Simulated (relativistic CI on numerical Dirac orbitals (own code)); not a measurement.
Radial Dirac CI calculation of Ac42+.

Command:

```sh
python run_levels.py task.json out
```

Input:

```
atom Ac  Z=89  charge=42  electrons=47
nucleus A=227  rms_radius_fm=5.6697
hamiltonian dirac-coulomb  breit=on  qed=on  c_scale=1
orbitals kli  potential=per-configuration
slater_scale 1
correlation none
mixing on
grid step=0.0125 r_max=4.7
scf mixing=0.4 start=green max_iterations=150 tolerance=1e-10 node_fill=0.05
configurations
  [Kr] 4d10 4f
  [Kr] 4d9 4f2
  [Kr] 4d10 5s
end
```

Output:

```
SCF 1: [Kr] 4d10 4f
 iter      energy (Ha)   residual   last orbital (Ha)
    1    -24353.152196   8.03e+00   -127.84288
    2    -24589.477005   4.38e+00    -98.99129
    3    -24684.093901   2.49e-01    -71.43310
    4    -24684.487173   1.64e-01    -72.35226
    5    -24684.599218   4.77e-03    -71.35425
    6    -24684.599325   1.17e-03    -71.33817
    7    -24684.599335   8.08e-05    -71.32949
    8    -24684.599337   2.95e-06    -71.33006
    9    -24684.599337   1.60e-06    -71.33005
   10    -24684.599337   7.33e-09    -71.33004
   11    -24684.599337   3.08e-10    -71.33004
   12    -24684.599337   2.07e-12    -71.33004
SCF 2: [Kr] 4d9 4f2
 iter      energy (Ha)   residual   last orbital (Ha)
    1    -24338.882528   8.04e+00   -127.84288
    2    -24577.532048   4.39e+00    -98.87510
    3    -24672.743345   2.56e-01    -71.27526
    4    -24673.161931   1.72e-01    -72.22916
    5    -24673.285287   5.46e-03    -71.19908
    6    -24673.285397   3.06e-04    -71.17440
    7    -24673.285409   1.30e-04    -71.17109
    8    -24673.285414   2.01e-05    -71.17124
    9    -24673.285414   2.59e-06    -71.17138
   10    -24673.285414   3.73e-08    -71.17137
   11    -24673.285414   7.60e-10    -71.17137
   12    -24673.285414   1.59e-11    -71.17137
SCF 3: [Kr] 4d10 5s
 iter      energy (Ha)   residual   last orbital (Ha)
    1    -24351.974073   8.00e+00    -84.28920
    2    -24578.682903   4.37e+00    -71.19700
    3    -24670.292329   2.36e-01    -58.06549
    4    -24670.592115   1.58e-01    -58.12249
    5    -24670.698708   3.80e-03    -57.59150
    6    -24670.698876   3.15e-04    -57.58573
    7    -24670.698890   7.86e-05    -57.58398
    8    -24670.698890   2.08e-06    -57.58414
    9    -24670.698890   1.13e-06    -57.58413
   10    -24670.698890   1.16e-08    -57.58413
   11    -24670.698890   3.96e-10    -57.58413
   12    -24670.698890   1.40e-12    -57.58413
orbital energies (Ha): 3d5/2 -183.5855  4s -105.6658  4p1/2 -100.3672  4p3/2 -92.0677  4d3/2 -83.6835  4d5/2 -82.0118  4f5/2 -71.8273  4f7/2 -71.3300
configuration averages (Ha): Dirac-Coulomb, Breit, QED
  4d10 4f                     -24684.599337   32.853926   23.248721
  4d9 4f2                     -24673.285414   32.802278   23.247681
  4d10 5s                     -24670.698890   32.894867   23.291956
levels: no., configuration, term, J, E (cm-1), weight
   1 4d10 4f                2F*  5/2              0.0  1.00
   2 4d10 4f                2F*  7/2         100612.3  1.00
   3 4d9 4f2                4F   3/2        2156927.5  0.89
   4 4d9 4f2                4F   5/2        2159848.9  0.44
   5 4d9 4f2                4G   7/2        2185087.3  0.38
   6 4d9 4f2                2K   13/2       2205208.2  0.45
   7 4d9 4f2                4H   9/2        2217993.0  0.34
   8 4d9 4f2                4G   5/2        2222860.6  0.24
   9 4d9 4f2                4I   11/2       2233131.9  0.32
  10 4d9 4f2                4D   3/2        2247414.6  0.42
  11 4d9 4f2                4F   7/2        2253091.2  0.42
  12 4d9 4f2                4G   7/2        2254499.1  0.40
  13 4d9 4f2                4P   1/2        2267332.2  0.56
  14 4d9 4f2                4F   9/2        2272595.5  0.45
lowest total energy -24628.758646 Ha
end: converged
```

Against the reference input this run has: SCF tolerance 1e-10. The reference run ends at -24628.758646 Ha with Breit and QED terms. The change (SCF tolerance 1e-10) leaves the energy and the levels as they were.
